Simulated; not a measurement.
Reaction (substitution at a C–Si bond): `C[SiH](N)[GeH2][NH2]` + `[SiH3][NH][GeH3]` → `C[N]([SiH3])[GeH3]` + `N[SiH2][GeH2][NH2]`

Gas-phase electronic energies from the program, PBE0-D4/def2-TZVP geometries. CCSD(T)/CBS adds triple-zeta CCSD(T) − MP2 to the extrapolated MP2 energy (def2 sets, frozen cores). Functionals use def2-TZVPP. For Ge outer-core shells are correlated without core-valence functions, which leaves a few kJ/mol of doubt a bond. Scalar relativity is left out up to krypton. One conformer a species, not always the lowest.

```json
{"level": "r2SCAN-D4", "ΔE (kcal/mol)": "22.0"}
{"level": "B2PLYP", "ΔE (kcal/mol)": "21.3"}
```

Task: What does CCSD(T)/CBS give? (Estimate.)

Result: The calculation gave: +21.7 kcal/mol. The listed levels differ from it by 0.3, -0.4 kcal/mol.

Largest T1 diagnostic among the species: 0.011.

CCSD(T)/CBS has its own doubt, a few kJ/mol and more with outer-core shells, so smaller differences from it don't rank the levels.

Wall-clock times of runs on species here: PBE0-D4/def2-TZVP vibrational analysis (2 runs), 2.2 to 9.5 min each. They ran on 2 to 4 threads of AMD EPYC (where recorded). Some shared hosts; development build.
